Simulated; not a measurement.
Consider the redistribution: `F[SiH2][AlH2]` + `B[SiH]1[C@@H](F)[C@@H]1F` → `F[SiH](F)[AlH2]` + `B[Si@@H]1C[C@H]1F`.

Calculated with an electronic-structure code (gas phase, PBE0-D4/def2-TZVP geometries, no zero-point term in ΔE). CBS: MP2 limit from def2 TZ/QZ plus the TZ coupled-cluster correction, frozen cores. Functionals use def2-TZVPP. B3LYP here is the variant with VWN-RPA as its local correlation; programs differ in this.

Question: Is it downhill or uphill in electronic energy at CCSD(T)/CBS, and by how much? (An estimate is asked.)

Answer: the program gave: Downhill: ΔE = -255.5 kJ/mol.

Question: What do these levels give: PBE-D4, B3LYP-D4, ωB97X-V, ωB97M-V, r2SCAN, PBE0, HF/def2-TZVPP, MP2/def2-TZVPP, CCSD/def2-TZVPP, CCSD(T)/def2-TZVPP, HF/CBS(def2), MP2/CBS(def2)? (Estimate.)

Answer: The calculation gave: PBE-D4 -232.7, B3LYP-D4 -243.8, ωB97X-V -241.0, ωB97M-V -246.2, r2SCAN -246.6, PBE0 -239.6, HF/def2-TZVPP -250.6, MP2/def2-TZVPP -264.3, CCSD/def2-TZVPP -252.1, CCSD(T)/def2-TZVPP -251.4, HF/CBS(def2) -253.3, MP2/CBS(def2) -268.3 kJ/mol.

Largest T1 diagnostic among the species: 0.017.

From PBE to PBE0 (25 % exact exchange), in def2-TZVPP and without D4, ΔE moves by −7.2 kJ/mol.

Wall times of runs on species here (7 to 11 atoms): PBE-D4/def2-TZVPP single point (4 runs), 1.8 to 6.6 s each on 2 to 4 threads; PBE0-D4/def2-TZVP vibrational analysis (2 runs), 54 s to 3.3 min each on 2 threads. They ran on various Arm Neoverse and Intel Xeon processors. The hosts were shared, so the times are rough. The program was a development build.
